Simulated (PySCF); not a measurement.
Correlation energy of Sc¹⁸⁺ (scandium, charge +18)

[He] 2s1, 2S determinant. Computed with PySCF 2.14 in an uncontracted even-tempered set (15 s from 3.4 bohr⁻², ratio 2.5; 8 p from 5.4 bohr⁻², ratio 2.7; 5 d from 16 bohr⁻², ratio 2.7; 4 f from 24 bohr⁻², ratio 2.7), with the non-relativistic Hamiltonian (point nucleus). Frozen: nothing; 3 electrons correlated; the 10 highest virtual orbitals of each spin left out.

| level | correlation energy (mhartree) |
| --- | --- |
| CCSD | -50.90 |
| (T) | 0.00 |
| CCSD(T) | -50.90 |

Diagnostics: T1 = 5.3e-05, D1 = 0.0001, largest double amplitude 0.002.

Q: Is a single reference adequate?

A: Yes, within this model without spin-orbit coupling: T1 lies below 0.03 and no double amplitude reaches 0.07.
